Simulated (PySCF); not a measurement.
**Ionisation energy of Ac⁺ by level of theory**

Ac⁺ [Rn] 7s2 (1S) → Ac²⁺ [Rn] 7s1 (2S), as a difference of total energies. Calculation: PySCF 2.14, in cc-pVDZ-X2C; the spin-free X2C one-electron Hamiltonian (Gaussian nucleus). Correlated levels: valence: [Xe] 4f14 5d10 frozen. The calculations carry no spin-orbit coupling.

```json
{"method": "UHF", "ionisation energy (eV)": "10.534"}
{"method": "MP2 (valence)", "ionisation energy (eV)": "11.509"}
{"method": "SCS-MP2 (valence)", "ionisation energy (eV)": "11.495"}
{"method": "CCSD (valence)", "ionisation energy (eV)": "11.497"}
{"method": "CCSD(T) (valence)", "ionisation energy (eV)": "11.592"}
```

Problem. How much does correlation contribute at CCSD(T) (valence)?

Solution. 11.592 − (10.534) = 1.058 eV, measured against UHF.

Errors of the correlated levels include the incompleteness of this basis and the frozen core.

For comparison: 11.75 ± 0.03 eV (semi-empirical (NIST evaluation); NIST Atomic Spectra Database, ionization energies).
